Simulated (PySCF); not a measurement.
Nuclear repulsion and electron count by hand

System: sodium chloride (ClNa), singlet, at a GFN2-xTB geometry (such geometries of metal compounds can be far from the true shape). Level: B3LYP/def2-SVP (PySCF). Sums are taken with unrounded values, so a last digit can differ.

Coordinates (Å):

```
atom        x        y         z
----  -------  -------  --------
Na1   0.00000  0.00000  -1.36328
Cl2   0.00000  0.00000   0.88212
```

**Question.** Work out the nuclear repulsion energy and the numbers of alpha and beta electrons.

**Answer.** In atomic units each pair adds Z_i Z_j / r_ij, with r in bohr (1 bohr = 0.529177 Å).
| pair | r (Å) | r (bohr) | Z_i Z_j | term (Eh) |
|---|---|---|---|---|
| Na1-Cl2 | 2.2454 | 4.2432 | 187 | 44.0705 |
The sum is 44.0705 Eh; PySCF gives 44.0705 Eh. The atomic numbers add up to 28, so at charge +0 there are 28 electrons; multiplicity 1 means 0 unpaired, so 14 alpha and 14 beta.
